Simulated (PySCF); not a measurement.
One of the candidates below gave these computed data.

All candidates are C4H12OSSi2.

* 13C NMR: chemical shifts (computed TMS as zero) by class: 246.1 (1 C), 43.5 (1 C), 19.8 (1 C), 9.4 (1 C) ppm [GIAO PBE0/pcSseg-1]
* NMR, other nuclei: isotropic shieldings of nuclei other than C and H, by class: -507 (1 O), 393 (1 Si), 421 (1 Si), 500 (1 S) ppm [GIAO PBE0/pcSseg-1]
* 1H NMR: chemical shifts (computed TMS as zero) by class: 5.18 (1 H), 4.43 (1 H), 4.03 (3 H), 2.55 (3 H), 2.53 (3 H), 1.14 (1 H) ppm [GIAO PBE0/pcSseg-1]
* Rotational structure: rotational constants A, B, C: 1.558, 0.777, 0.723 GHz [GFN2-xTB]
* Dipole: 2.40 D [PBE0/pcSseg-1]

Electronic properties: PySCF, gas phase, density fitting. Levels stand in brackets. One conformer (not necessarily the lowest) at the GFN2-xTB geometry, without solvent, vibrations or thermal averaging. NMR values are class means; diastereotopic atoms form classes of their own.

Question: Which candidate is it?
A. `CC(=S)O[SiH2]CC[SiH3]`
B. `C[C@@H](S[SiH3])C(=O)C[SiH3]`
C. `CS[C@@H]([SiH3])[SiH2]C(C)=O`
D. `C=C[Si@@H](O)SC[SiH2]C`

Answer: C. It is `CS[C@@H]([SiH3])[SiH2]C(C)=O`. Numbering: `[CH3:1][S:2][C@@H:3]([SiH3:4])[SiH2:5][C:6]([CH3:7])=[O:8]`. Its formula, C4H12OSSi2, gives 1 degree of unsaturation: 0 rings and 1 π bond in the structure found. 4 carbons fall into 4 classes; from least to most shielded: carbonyl carbon [C6] (246.1 ppm), methyl carbon next to a carbonyl [C7] (43.5 ppm), S-methyl carbon [C1] (19.8 ppm), sp3 carbon bound to sulfur [C3] (9.4 ppm). Hydrogen classes from least to most shielded: 1 H on an SiH2 silicon, Si5 (5.18 ppm), 1 H on an SiH2 silicon, Si5 (4.43 ppm), 3 H on an SiH3 silicon, Si4 (4.03 ppm), 3 H on an S-methyl carbon, C1 (2.55 ppm, a mean of values up to 1.2 ppm apart in this geometry), 3 H on a methyl carbon next to a carbonyl, C7 (2.53 ppm), 1 H on an sp3 carbon bound to sulfur, C3 (1.14 ppm). The other shieldings belong to: -507 ppm, carbonyl oxygen [O8]; 393 ppm, SiH2 silicon [Si5]; 421 ppm, SiH3 silicon [Si4]; 500 ppm, sulfide sulfur [S2]. The optimised geometry has point group C1 and is an asymmetric top.

The others, at the same levels:
- `C[C@@H](S[SiH3])C(=O)C[SiH3]` fails: its computed 13C shifts are 217.6 (1 C), 48.0 (1 C), 32.1 (1 C), 24.6 (1 C) ppm, 1H shifts are 4.54 (3 H), 4.11 (3 H), 3.40 (1 H), 2.45 (1 H), 2.43 (1 H), 1.53 (3 H) ppm and rotational constant A is 2.297 GHz (against 1.558 GHz).
- `C=C[Si@@H](O)SC[SiH2]C` fails: its computed 13C shifts are 143.5 (1 C), 141.8 (1 C), 8.7 (1 C), -8.1 (1 C) ppm, 1H shifts are 6.49 (1 H), 6.46 (1 H), 5.89 (1 H), 5.64 (1 H), 4.42 (1 H), 4.20 (1 H), 1.62 (1 H), 1.41 (1 H), 1.35 (1 H), 0.31 (3 H) ppm and rotational constant A is 2.061 GHz (against 1.558 GHz).
- `CC(=S)O[SiH2]CC[SiH3]` fails: its computed 13C shifts are 234.5 (1 C), 37.4 (1 C), 9.5 (1 C), 2.9 (1 C) ppm, 1H shifts are 5.17 (2 H), 3.77 (3 H), 2.80 (3 H), 1.64 (2 H), 1.02 (2 H) ppm and rotational constant A is 2.983 GHz (against 1.558 GHz).

Each candidate is one conformer, not necessarily the lowest. The conformers computed, where there is a choice (atom-mapped SMILES and torsion angles):
- `[CH3:1][S:2][C@@H:3]([SiH3:4])[SiH2:5][C:6]([CH3:7])=[O:8]`: C1–S2–C3–Si4 -57°, S2–C3–Si5–C6 -96°, C3–Si5–C6–C7 -141°
- `[CH3:1][C@@H:2]([S:3][SiH3:4])[C:5](=[O:6])[CH2:7][SiH3:8]`: C1–C2–S3–Si4 77°, C1–C2–C5–O6 -67°, C2–C5–C7–Si8 -91°
- `[CH3:1][C:2](=[S:3])[O:4][SiH2:5][CH2:6][CH2:7][SiH3:8]`: C1–C2–O4–Si5 180°, C2–O4–Si5–C6 -74°, O4–Si5–C6–C7 174°, Si5–C6–C7–Si8 62°

The conformers of `C=C[Si@@H](O)SC[SiH2]C` aren't listed.

Cost: 4 timed runs behind this (PBE0/pcSseg-1 NMR shielding; inputs of 20 atoms) took 31 to 51 s of wall time each, on one thread of various Arm Neoverse and Intel Xeon processors. The hosts were shared with other jobs, which can slow a run.
